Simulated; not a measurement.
Bh LXX, configuration [Kr] 4d2 (the NIST ground configuration).

All-electron calculation, scalar-relativistic Kohn-Sham, LDA (Slater exchange, Perdew-Wang correlation), spin-polarised, spherical densities, point nucleus; open shells are filled with parallel spins first (spin-orbit coupling, left out, can overturn this in heavy ions). Program: a radial shooting solver on a logarithmic mesh with Libxc functionals.

Energy parts (hartree):
total: -37314.8249
kinetic: 49308.9662
electron-nucleus: -92165.0408
Hartree: 5962.8340
exchange-correlation: -421.5842

Orbitals (lengths in bohr, moments of r in powers of bohr):
| orbital | occ. | eigenvalue (hartree) | <r^2> |
|---|---|---|---|
| 1s up | 1 | -6434.477 | 0.0001634 |
| 1s down | 1 | -6434.471 | 0.0001634 |
| 2s up | 1 | -1410.690 | 0.002390 |
| 2s down | 1 | -1410.556 | 0.002390 |
| 2p up | 3 | -1124.744 | 0.002391 |
| 2p down | 3 | -1124.618 | 0.002391 |
| 3s up | 1 | -486.0686 | 0.01515 |
| 3s down | 1 | -485.9705 | 0.01515 |
| 3p up | 3 | -408.3728 | 0.01745 |
| 3p down | 3 | -408.2650 | 0.01744 |
| 3d up | 5 | -359.4089 | 0.01461 |
| 3d down | 5 | -359.2738 | 0.01460 |
| 4s up | 1 | -230.4583 | 0.05986 |
| 4s down | 1 | -230.1104 | 0.05986 |
| 4p up | 3 | -202.1145 | 0.06998 |
| 4p down | 3 | -201.7697 | 0.07000 |
| 4d up | 2 | -182.6494 | 0.06968 |
| 4d down | 0 | -182.3027 | 0.06971 |
| 5s up | 0 | -133.5285 | 0.1715 |
| 5s down | 0 | -133.3358 | 0.1718 |
| 5p up | 0 | -120.4728 | 0.1978 |
| 5p down | 0 | -120.3041 | 0.1982 |

The highest occupied level is 4d up at -4970.1 eV. For comparison, the ionisation energy in NIST's Atomic Spectra Database is 5080 eV (theoretical). In exact Kohn-Sham theory the highest level is minus the ionisation energy, but local and semilocal functionals leave it too shallow, through self-interaction and a potential that decays too fast; potentials with the right tail come closer. Summed over all electrons, <r^2> = 0.9795 bohr^2, which gives a Langevin (diamagnetic) susceptibility term of -0.776 x 10^-6 cm^3/mol. Spin moment in Bohr magnetons: 2.

Timing: the run behind this needed 0.24 s (wall time) on one thread (processor not recorded).
